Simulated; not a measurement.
A set of 12 reactions (substitution), with CCSD(T)/CBS values in kJ/mol:

```json
{"reaction": "`C/C(Cl)=N\\[SiH3]` + `CO[SiH](F)[SeH]` → `CO[SiH](F)[Se]C` + `[SiH3]/N=C/Cl`", "ΔE": "30.3"}
{"reaction": "`CC(C)OC(C)(C)C` + NH₃ → `CC(C)N` + `CC(C)(C)O`", "ΔE": "-4.2"}
{"reaction": "`PSC=[Se]` + H–F → `FC=[Se]` + `PS`", "ΔE": "59.4"}
{"reaction": "`CCSc1ccccc1` + `C=N` → `C=NCC` + `Sc1ccccc1`", "ΔE": "9.7"}
{"reaction": "`C=CC(=O)OCC` + `OBS` → `C=CSBO` + `CCOC=O`", "ΔE": "42.2"}
{"reaction": "`C/C(Cl)=N\\[SiH3]` + `CS[SiH](O)F` → `CO[SiH](F)SC` + `[SiH3]/N=C/Cl`", "ΔE": "79.7"}
{"reaction": "`C=CC(=O)OCC` + `[NH2][GeH3]` → `C=C[NH][GeH3]` + `CCOC=O`", "ΔE": "36.1"}
{"reaction": "`C[O][SnH2][CH]=N` + `N=CF` → `N=CN=CF` + `C[O][SnH3]`", "ΔE": "7.9"}
{"reaction": "`F/C=C/F` + HI → `F/C=C\\I` + H–F", "ΔE": "-59.5"}
{"reaction": "`BO[SiH](C)F` + `O[SiH](F)S[SiH2]Cl` → `CO[SiH](F)S[SiH2]Cl` + `BO[SiH2]F`", "ΔE": "113.2"}
{"reaction": "`CC[Te]B(O)O` + `OCF` → `COCF` + `C[Te]B(O)O`", "ΔE": "41.8"}
{"reaction": "`N=[CH][AlH][CH2][SiH3]` + `B[SiH2]O` → `B[SiH2]OC[SiH3]` + `N=[CH][AlH2]`", "ΔE": "130.2"}
```

Calculated with an electronic-structure code (gas phase, PBE0-D4/def2-TZVP geometries, no zero-point term in ΔE). CBS: MP2 limit from def2 TZ/QZ plus the TZ coupled-cluster correction, frozen cores. This one scheme is used for every species. Double bonds are as drawn, so ΔE can hold a change between cis and trans. Functionals use def2-TZVPP. B3LYP here is the variant with VWN-RPA as its local correlation; programs differ in this. def2 core potentials past Kr. For Ge, I, Se, Sn, Te outer-core shells are correlated without core-valence functions, which leaves a few kJ/mol of doubt a bond. Scalar relativity is left out up to krypton. One conformer a species, not always the lowest.

Q: Give the mean, mean absolute and largest difference (level minus CCSD(T)/CBS, kJ/mol) for: PBE-D4, PBE0-D4, B3LYP-D4, ωB97X-V, PBE, r2SCAN, B3LYP, CCSD/def2-TZVPP, CCSD(T)/def2-TZVPP, HF/def2-QZVPP, MP2/def2-QZVPP, SCS-MP2/def2-QZVPP, MP2/CBS(def2), CCSD/CBS(def2). (An estimate is asked.)

A: the program gave:
```json
{"level": "PBE-D4", "mean": "-2.2", "mean absolute": "4.7", "largest": "14.4"}
{"level": "PBE0-D4", "mean": "-1.2", "mean absolute": "4.3", "largest": "14.0"}
{"level": "B3LYP-D4", "mean": "-3.5", "mean absolute": "7.0", "largest": "17.9"}
{"level": "ωB97X-V", "mean": "-3.6", "mean absolute": "8.0", "largest": "-22.1"}
{"level": "PBE", "mean": "-4.1", "mean absolute": "7.3", "largest": "19.4"}
{"level": "r2SCAN", "mean": "-1.1", "mean absolute": "6.4", "largest": "18.5"}
{"level": "B3LYP", "mean": "-6.3", "mean absolute": "10.7", "largest": "26.3"}
{"level": "CCSD/def2-TZVPP", "mean": "-2.3", "mean absolute": "5.1", "largest": "12.8"}
{"level": "CCSD(T)/def2-TZVPP", "mean": "-1.3", "mean absolute": "3.4", "largest": "8.4"}
{"level": "HF/def2-QZVPP", "mean": "-9.0", "mean absolute": "16.6", "largest": "34.6"}
{"level": "MP2/def2-QZVPP", "mean": "1.5", "mean absolute": "5.0", "largest": "-14.3"}
{"level": "SCS-MP2/def2-QZVPP", "mean": "-2.0", "mean absolute": "2.3", "largest": "-4.3"}
{"level": "MP2/CBS(def2)", "mean": "2.2", "mean absolute": "6.2", "largest": "-17.5"}
{"level": "CCSD/CBS(def2)", "mean": "-1.0", "mean absolute": "2.1", "largest": "-5.5"}
```

The largest T1 diagnostic in the set is 0.017, for `PSC=[Se]` (customary mark 0.02).

CCSD(T)/CBS is a level of theory with its own doubt, and the functionals carry their triple-zeta basis error, so these figures describe this set and don't rank the functionals.

Wall times of runs on species here (2 to 24 atoms): PBE-D4/def2-TZVPP single point (43 runs), 0.2 to 12 s each on 2 to 4 threads, plus one NVIDIA H100 GPU for 9 of the runs; B3LYP-D4/def2-TZVPP single point (43 runs), 0.25 to 12 s each on 2 to 4 threads, plus one NVIDIA H100 GPU for 9 of the runs; wB97X-V/def2-TZVPP single point (43 runs), 0.4 to 15 s each on 2 to 4 threads, plus one NVIDIA H100 GPU for 9 of the runs; CCSD(T)/def2-QZVPP single point (6 runs), 0.75 s to 5.7 min each on 2 threads; PBE0-D4/def2-TZVP relaxation (43 runs), 0.76 s to 3.8 min each on 2 to 4 threads, plus one NVIDIA H100 GPU for 9 of the runs; PBE0-D4/def2-TZVP vibrational analysis (27 runs), 1.2 s to 3.8 min each on 2 to 4 threads, plus one NVIDIA H100 GPU for one of the runs. They ran on various AMD EPYC, Arm Neoverse and Intel Xeon processors (where recorded). Some hosts and some GPUs were shared, and the program was a development build.
